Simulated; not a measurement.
The thorium ion Th2+ inside a hard spherical wall (all orbitals vanish at R), configuration held at [Rn] 5f1 6d1 and not refilled when levels cross. Calculated with a radial shooting solver on a logarithmic mesh with Libxc functionals: scalar-relativistic Kohn-Sham, LDA (Slater exchange, VWN5 correlation), spin-unpolarised, spherical densities, point nucleus. Eigenvalues in eV, with the zero of energy where the potential of the charges vanishes at infinity; a dash marks a level that is unbound or too diffuse for the functional's potential to be trusted. A positive occupied level is held by the wall or, in an anion where self-interaction has pushed it up, behind a barrier. The pressure on the wall is -dE/dV.

R (bohr) = free: E (hartree) -26433.6080; kinetic (hartree) 30839.782; e(6s) -56.282; e(6p) -34.167; e(7s, empty) -14.548; e(6d) -13.948; e(5f) -13.946; e(7p, empty) -9.886; pressure (GPa) 0
R (bohr) = 15: E (hartree) -26433.6080; kinetic (hartree) 30839.782; e(6s) -56.282; e(6p) -34.167; e(7s, empty) -14.548; e(6d) -13.948; e(5f) -13.946; e(7p, empty) -9.886; pressure (GPa) < 0.0001
R (bohr) = 10: E (hartree) -26433.6080; kinetic (hartree) 30839.782; e(6s) -56.281; e(6p) -34.165; e(7s, empty) -14.545; e(6d) -13.946; e(5f) -13.944; e(7p, empty) -9.848; pressure (GPa) 0.000865
R (bohr) = 8: E (hartree) -26433.6074; kinetic (hartree) 30839.788; e(6s) -56.252; e(6p) -34.138; e(7s, empty) -14.478; e(6d) -13.912; e(5f) -13.915; e(7p, empty) -9.532; pressure (GPa) 0.0307
R (bohr) = 6: E (hartree) -26433.5972; kinetic (hartree) 30839.861; e(6s) -55.957; e(6p) -33.871; e(7s, empty) -13.538; e(6d) -13.471; e(5f) -13.610; e(7p, empty) -7.171; pressure (GPa) 1.03
R (bohr) = 5: E (hartree) -26433.5592; kinetic (hartree) 30840.102; e(6s) -55.324; e(6p) -33.288; e(7s, empty) -11.056; e(6d) -12.324; e(5f) -12.908; e(7p, empty) -2.504; pressure (GPa) 7.19
R (bohr) = 3.5: E (hartree) -26432.9199; kinetic (hartree) 30843.841; e(6s) -50.483; e(6p) -28.018; e(7s, empty) 9.502; e(6d) -2.571; e(5f) -7.107; e(7p, empty) 27.453; pressure (GPa) 259
R (bohr) = 2.5: E (hartree) -26427.8761; kinetic (hartree) 30867.445; e(6s) -31.018; e(6p) -2.651; e(7s, empty) 88.287; e(6d) 37.151; e(5f) 14.074; e(7p, empty) 124.11; pressure (GPa) 4910
R (bohr) = 2: E (hartree) -26414.3758; kinetic (hartree) 30922.008; e(6s) 8.859; e(6p) 49.758; e(7s, empty) 221.37; e(6d) 109.10; e(5f) 47.977; e(7p, empty) 276.25; pressure (GPa) 29000
R (bohr) = 1.5: E (hartree) -26355.4641; kinetic (hartree) 31129.203; e(6s) 160.36; e(6p) 234.96; e(7s, empty) 608.71; e(6d) 330.04; e(5f) 146.58; e(7p, empty) 699.96; pressure (GPa) 249000

Timing: 10 timed runs behind this took 0.18 to 0.22 s of wall time each (median 0.21 s), on one thread (processor not recorded).
